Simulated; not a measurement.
System: fluoro(trimethyl)germane, C3H9FGe (charge 0, singlet). SMILES: [CH3][Ge]([F])([CH3])[CH3]
Geometry: optimised at B3LYP-D3(BJ)/def2-TZVP.

Quantity: atomisation energy (electronic, to ground-state atoms), in eV. Valence correlation only, unless marked. Open shells are spin-unrestricted. No spin-orbit coupling. Frozen are the shells of the preceding noble gas and the d and f shells that filled before the atom's block. No relativistic terms. The coupled-cluster limit lacks core correlation, which all-electron functionals hold. CBS marks a two-point X^-3 extrapolation of the correlation energy; Hartree-Fock from the larger set.

| level | program | atomisation energy (eV) |
|---|---|---|
| HF/aug-cc-pVDZ | unnamed code | 40.24 |

Problem. What does CCSD(T)/CBS(cc-pVTZ,cc-pVQZ) give?

Solution. 54.16 eV, so HF/aug-cc-pVDZ differs from it by -13.92 eV.
